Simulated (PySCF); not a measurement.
**Cm(76+): ionisation energy**

Cm(76+) [Ar] 3d2 (3F) → Cm(77+) [Ar] 3d1 (2D), as a difference of total energies. All numbers are calculated (PySCF 2.14, scalar relativity by spin-free X2C-1e, in an uncontracted even-tempered set (16 s from 27 bohr⁻², ratio 2.5; 13 p from 35 bohr⁻², ratio 2.5; 7 d from 35 bohr⁻², ratio 2.5; 4 f from 120 bohr⁻², ratio 2.7; 3 g from 180 bohr⁻², ratio 2.7)). Correlated levels: outer shells: [Ne] frozen; virtual orbitals above 40 to 60 times the deepest correlated orbital energy dropped. The calculations carry no spin-orbit coupling.

```
                method  ionisation energy (eV)
                   UHF                  9885.5
                   LDA                  9881.3
                   PBE                  9883.7
                  PBE0                  9884.6
                r2SCAN                  9887.3
                B2PLYP                  9885.4
                  PW91                  9884.9
    MP2 (outer shells)                  9885.2
SCS-MP2 (outer shells)                  9885.1
```

Spin-orbit coupling is strong in these open shells (close to jj coupling). The scalar numbers leave it out and a first-order estimate fails, so it can dominate the gap to the real levels.

Breit and QED terms and the two-electron picture change are absent.

For comparison: 10020 ± 110 eV (theoretical estimate listed by NIST; NIST Atomic Spectra Database, ionization energies).
